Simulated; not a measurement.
Hg III, configuration [Xe] 4f14 5d10.

Calculated with a radial shooting solver on a logarithmic mesh with Libxc functionals: Dirac Kohn-Sham, PBE, spin-unpolarised, spherical densities, finite nucleus; Fermi nuclear charge, rms radius 5.4648 fm.

Energy parts (eV):
| part | energy |
|---|---|
| total | -534874.35 |
| kinetic | 616602.19 |
| electron-nucleus | -1347557.80 |
| Hartree | 206235.26 |
| exchange-correlation | -10154.01 |

Orbitals (lengths in bohr, moments of r in powers of bohr; r(max) is where P^2 peaks):
| orbital | occ. | eigenvalue (eV) | r(max) | small-component weight |
|---|---|---|---|---|
| 1s1/2 | 2 | -83015.34 | 0.01022 | 9.25e-02 |
| 2s1/2 | 2 | -14717.58 | 0.05937 | 2.12e-02 |
| 2p1/2 | 2 | -14126.03 | 0.04362 | 2.14e-02 |
| 2p3/2 | 4 | -12178.45 | 0.05111 | 1.89e-02 |
| 3s1/2 | 2 | -3506.764 | 0.1670 | 7.11e-03 |
| 3p1/2 | 2 | -3239.251 | 0.1558 | 7.06e-03 |
| 3p3/2 | 4 | -2807.872 | 0.1710 | 6.36e-03 |
| 3d3/2 | 4 | -2363.310 | 0.1330 | 6.24e-03 |
| 3d5/2 | 6 | -2270.872 | 0.1372 | 6.05e-03 |
| 4s1/2 | 2 | -785.8900 | 0.3763 | 2.42e-03 |
| 4p1/2 | 2 | -670.9891 | 0.3742 | 2.33e-03 |
| 4p3/2 | 4 | -566.8318 | 0.4053 | 2.06e-03 |
| 4d3/2 | 4 | -378.6469 | 0.3976 | 1.86e-03 |
| 4d5/2 | 6 | -359.2255 | 0.4071 | 1.79e-03 |
| 5s1/2 | 2 | -136.9848 | 0.8290 | 6.21e-04 |
| 4f5/2 | 6 | -117.1016 | 0.3644 | 1.42e-03 |
| 4f7/2 | 8 | -112.9090 | 0.3689 | 1.39e-03 |
| 5p1/2 | 2 | -99.0950 | 0.8738 | 5.35e-04 |
| 5p3/2 | 4 | -80.8633 | 0.9531 | 4.50e-04 |
| 5d3/2 | 4 | -29.9441 | 1.141 | 2.61e-04 |
| 5d5/2 | 6 | -28.0224 | 1.177 | 2.43e-04 |

The highest occupied level is 5d5/2 at -28.022 eV. The density falls to 0.001 e/bohr^3 at r = 3.46 bohr. For comparison, the ionisation energy in NIST's Atomic Spectra Database is 34.49 eV (measured). In exact Kohn-Sham theory the highest level is minus the ionisation energy, but local and semilocal functionals leave it too shallow, through self-interaction and a potential that decays too fast; potentials with the right tail come closer. The electron density at the nucleus is 2.324e+06 e/bohr^3. Summed over all electrons, <r^2> = 42.06 bohr^2, which gives a Langevin (diamagnetic) susceptibility term of -33.3 x 10^-6 cm^3/mol.

Timing: the calculation behind this took 0.17 s on one thread (processor not recorded).
